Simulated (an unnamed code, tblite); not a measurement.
Forces on ReC₆⁻ at its B3LYP-D4/def2-SVPD geometry. Charge -1, multiplicity 1.

In the def2 sets Re takes a core potential; there is no spin–orbit coupling. The xTB rows come from tblite. The restricted singlet is unstable towards broken spin symmetry in Hartree–Fock (as tested in another run); at PBE-D4/def2-TZVPD this wasn't settled. The structure comes from a short search, and lower isomers may exist.

GFN1-xTB (tblite), largest force 6.08 eV/Å:

```xyz
7
positions Å, forces eV/Å
Re    0.243   -1.249   -1.485   -0.870   -3.341   -3.099
C    -1.244   -0.258    0.434   -0.595   -1.349   -1.102
C     0.390    1.027    0.882   -0.293    0.238    0.429
C     1.326   -0.009   -0.770    3.623    4.211    2.467
C    -1.346   -1.197   -0.515   -2.158    1.113    2.424
C    -0.859    0.696    1.240    0.651    0.065   -0.299
C     1.490    0.989    0.215   -0.358   -0.938   -0.821
```

GFN2-xTB (tblite), largest force 6.25 eV/Å:

```
Re -0.329 -4.337 -4.485
C -0.054 0.358 0.419
C 0.284 0.001 -0.163
C 2.849 3.693 2.348
C -2.580 0.134 1.621
C -0.507 -0.136 0.150
C 0.337 0.288 0.111
```

PBE-D4/def2-TZVPD (unnamed code), largest force 0.33 eV/Å:

```
Re -0.168 0.107 0.221
C 0.166 0.111 0.030
C -0.065 -0.118 -0.085
C -0.105 -0.095 -0.040
C 0.004 -0.220 -0.252
C -0.039 0.024 0.051
C 0.207 0.190 0.076
```

Wall-clock times with 7 atoms in the input: PBE-D4/def2-TZVPD single point in the unnamed code, 7 s on 4 threads, on Arm Neoverse N1. The hosts were shared with other jobs. The unnamed code was a development build.
